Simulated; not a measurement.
Two structures of C4H13SSn, doublet, reached by relaxing down either side of one saddle point (PBE0-D4/def2-TZVP). Energies are electronic, without zero-point energy. Basis: def2-TZVPP and def2-QZVPP; cores frozen in the correlated methods; orbitals are unrestricted. Filled d shells of the heavier atoms are correlated. Core potentials replace the inner electrons of the atoms past krypton. The def2 sets are not built for correlating such inner shells, so the correlated values are less sure here. Extrapolation: Hartree–Fock as exp(−7.88 √X), correlation as X^−2.97. First:

```xyz
19
angstrom
H -1.5337 -0.1610 1.9083
C -0.8490 -0.9223 1.5268
Sn 0.3731 -0.1601 -0.0714
C -0.7882 0.0123 -1.8695
C 1.1662 1.7572 0.4732
C 1.9847 -1.5410 -0.4042
S -2.9545 2.0153 0.8901
H -0.2161 -1.2478 2.3544
H -1.4366 -1.7757 1.1839
H -1.3295 -0.9150 -2.0648
H -1.5045 0.8294 -1.7764
H -0.1352 0.2167 -2.7196
H 1.8460 2.1195 -0.2995
H 0.3537 2.4761 0.5879
H 1.7133 1.6905 1.4149
H 2.6263 -1.1883 -1.2131
H 2.5891 -1.6437 0.4985
H 1.5943 -2.5234 -0.6745
H -3.4995 0.9614 0.2551
```

Second:

| atom | x (Å) | y (Å) | z (Å) |
| --- | --- | --- | --- |
| H1 | -2.1493 | 0.6563 | 1.4295 |
| C2 | -0.6873 | -1.0856 | 1.4656 |
| Sn3 | 0.4768 | -0.2487 | -0.1025 |
| C4 | -0.7586 | -0.0668 | -1.8438 |
| C5 | 1.2043 | 1.6622 | 0.5335 |
| C6 | 2.1246 | -1.5653 | -0.5147 |
| S7 | -2.9069 | 1.7546 | 1.2000 |
| H8 | -0.4754 | -0.9051 | 2.5167 |
| H9 | -1.4680 | -1.8217 | 1.2903 |
| H10 | -1.2432 | -1.0182 | -2.0680 |
| H11 | -1.5231 | 0.6918 | -1.6729 |
| H12 | -0.1565 | 0.2285 | -2.7043 |
| H13 | 1.8812 | 2.0761 | -0.2152 |
| H14 | 0.3669 | 2.3477 | 0.6687 |
| H15 | 1.7436 | 1.5687 | 1.4772 |
| H16 | 2.7338 | -1.1554 | -1.3218 |
| H17 | 2.7471 | -1.6797 | 0.3733 |
| H18 | 1.7569 | -2.5471 | -0.8149 |
| H19 | -3.6670 | 1.1078 | 0.3035 |

Question: Which bonds change from the first to the second?

Answer: C₄H₁₂Sn ([CH3][Sn]([CH3])([CH3])[CH3]) + HS → C₄H₁₁Sn ([CH2][Sn]([CH3])([CH3])[CH3]) + H₂S; bonds formed: H1–S7; bonds broken: H1–C2.

Question: Give the saddle point's structure and its height above each. (To be estimated.)

Answer: The calculation gives: 0.699 eV above the first and 0.147 eV above the second (CCSD(T) at an estimated basis limit (MP2 extrapolated from triple and quadruple zeta, plus CCSD(T) − MP2 in triple zeta)).
```
19
angstrom
H -1.8652 0.3645 1.4119
C -0.8320 -0.8750 1.4206
Sn 0.4468 -0.1656 -0.1375
C -0.7316 0.0183 -1.9145
C 1.2375 1.7243 0.4773
C 2.0225 -1.5977 -0.4258
S -2.8298 1.4365 1.3641
H -0.5428 -0.7936 2.4666
H -1.5422 -1.6797 1.2407
H -1.1910 -0.9383 -2.1681
H -1.5156 0.7594 -1.7546
H -0.1089 0.3386 -2.7511
H 1.9043 2.1241 -0.2879
H 0.4174 2.4259 0.6337
H 1.7973 1.6183 1.4076
H 2.6843 -1.2623 -1.2258
H 2.6048 -1.7085 0.4895
H 1.6052 -2.5677 -0.6978
H -3.5610 0.7783 0.4512
```

The T1 diagnostic stays at or below 0.013. ⟨S²⟩ of the unrestricted Hartree–Fock references: 0.76 to 0.78 (a pure state has 0.75).

Labels in which every atom is bracketed show which atoms are joined, not bond orders.

For scale, one of the runs: CCSD(T)/def2-TZVPP, 398 basis functions, launched by `dft run in.yaml --threads 4 --pin off --events-out ev --progress --plain --max-ram 66560MiB --backend cuda --devices 0, --max-vram 37GiB`. Time: 2.3 min of wall clock on 4 CPU threads of an AMD EPYC 7R13 and a share of one NVIDIA H100; the host was shared. Peak host memory: 1.8 GiB.
